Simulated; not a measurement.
Consider the atomization: `O[SiH2][BH][ZnH]` → B• + 5 H• + O• + Si• + Zn (atom).

Gas-phase electronic energies from the program, PBE0-D4/def2-TZVP geometries. CCSD(T)/CBS adds triple-zeta CCSD(T) − MP2 to the extrapolated MP2 energy (def2 sets, frozen cores). This one scheme is used for every species, atoms too. Functionals use def2-TZVPP. B3LYP here is the variant with VWN-RPA as its local correlation; programs differ in this. No spin–orbit coupling; open shells (•) take unrestricted orbitals. Spin–orbit coupling would lower the free atoms: a little for B, O, Si. Scalar relativity is left out up to krypton. Each species was taken in one conformer, which may not be the lowest.

| level | ΔE (kJ/mol) | difference from CCSD(T)/CBS |
| --- | --- | --- |
| r2SCAN-D4 | 2604.3 | 27.5 |
| PBE0-D4 | 2560.5 | -16.3 |
| B3LYP-D4 | 2567.5 | -9.3 |
| ωB97X-V | 2607.4 | 30.6 |
| ωB97M-V | 2590.7 | 13.9 |
| PBE0 | 2545.9 | -30.9 |
| B3LYP | 2539.6 | -37.2 |
| HF/def2-TZVPP | 1902.7 | -674.1 |
| MP2/def2-TZVPP | 2543.5 | -33.3 |
| SCS-MP2/def2-TZVPP | 2540.7 | -36.1 |
| CCSD(T)/def2-TZVPP | 2510.1 | -66.7 |
| HF/def2-QZVPP | 1909.1 | -667.7 |
| MP2/def2-QZVPP | 2584.0 | 7.2 |
| HF/CBS(def2) | 1910.1 | -666.7 |
| MP2/CBS(def2) | 2610.2 | 33.4 |
| CCSD/CBS(def2) | 2545.9 | -30.9 |
| CCSD(T)/CBS | 2576.8 | 0 |

Largest T1 diagnostic among the species: 0.017.

The D4 term adds +27.9 kJ/mol with B3LYP and +14.6 kJ/mol with PBE0; it sums over pairs of atoms, weighted by their polarisabilities, and B3LYP, whose exchange is more repulsive, gets the larger term. From PBE to PBE0 (25 % exact exchange), in def2-TZVPP and without D4, ΔE moves by −23.1 kJ/mol: exact exchange takes away binding that semilocal exchange gives to molecules.

For atomizations the MP2-based limit and the directly extrapolated one differ by several kJ/mol either way, and by 10 to 25 for some Ge, Se and Sn compounds, so smaller differences from it don't rank the levels.

Wall-clock times of runs on species here (9 atoms): PBE0-D4/def2-TZVPP single point, 2.4 s; B3LYP-D4/def2-TZVPP single point, 3.8 s; r2SCAN-D4/def2-TZVPP single point, 3.8 s; wB97X-V/def2-TZVPP single point, 7 s; wB97M-V/def2-TZVPP single point, 9.5 s; PBE0-D4/def2-TZVP relaxation, 44 s. They ran on 4 threads of Arm Neoverse V2. The hosts were shared, and the program was a development build.
